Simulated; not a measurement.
```yaml
crystal:
  periodic: [false, false, false]
  atoms:
    - {symbol: Li, position_ang: [-1.115553, -1.109737, -3.946161]}
    - {symbol: I, position_ang: [-1.655252, -1.648620, -1.307603]}
    - {symbol: Li, position_ang: [-1.161314, -1.158534, 1.431761]}
    - {symbol: I, position_ang: [-1.554714, -1.552867, 4.147047]}
    - {symbol: I, position_ang: [-1.555884, 1.557510, -4.145045]}
    - {symbol: Li, position_ang: [-1.159878, 1.162419, -1.430165]}
    - {symbol: I, position_ang: [-1.647929, 1.654047, 1.310140]}
    - {symbol: Li, position_ang: [-1.106297, 1.113019, 3.947870]}
    - {symbol: I, position_ang: [1.550209, -1.558380, -4.146408]}
    - {symbol: Li, position_ang: [1.157272, -1.162197, -1.431433]}
    - {symbol: I, position_ang: [1.649671, -1.653903, 1.307650]}
    - {symbol: Li, position_ang: [1.112412, -1.112650, 3.946209]}
    - {symbol: Li, position_ang: [1.110135, 1.108945, -3.947910]}
    - {symbol: I, position_ang: [1.652737, 1.648963, -1.310199]}
    - {symbol: Li, position_ang: [1.163220, 1.158734, 1.429843]}
    - {symbol: I, position_ang: [1.561153, 1.553251, 4.144404]}
basis:
  gaussian: {orbitals: def2-TZVP, initial_orbitals: start.molden}
total_charge: -1
magnetization: {spin_polarized: true, initial_magnetization: 1}
hamiltonian: {xc: pbe0, dispersion: d4}
scf: {omitted_lower_state_checks: [starts]}
output: {orbitals: {seedname: orbitals}}
```

The file start.molden holds the orbitals of an earlier run on this structure, at another level or in another basis.

```sh
$ dft run in.yaml --threads 4 --pin off --events-out ev --progress --plain --max-ram 6963MiB
```

(1) Does this run fit into the memory that it is given?

Answers

(1) No. It has 512 basis functions, and the program plans for 13 GiB where 7 GiB are given.

Run time: the PBE0-D4/def2-TZVP single point behind this (16 atoms in its input) lasted 20 s of wall time on 4 threads of Arm Neoverse V2. The host was shared with other jobs. The program was a development build.
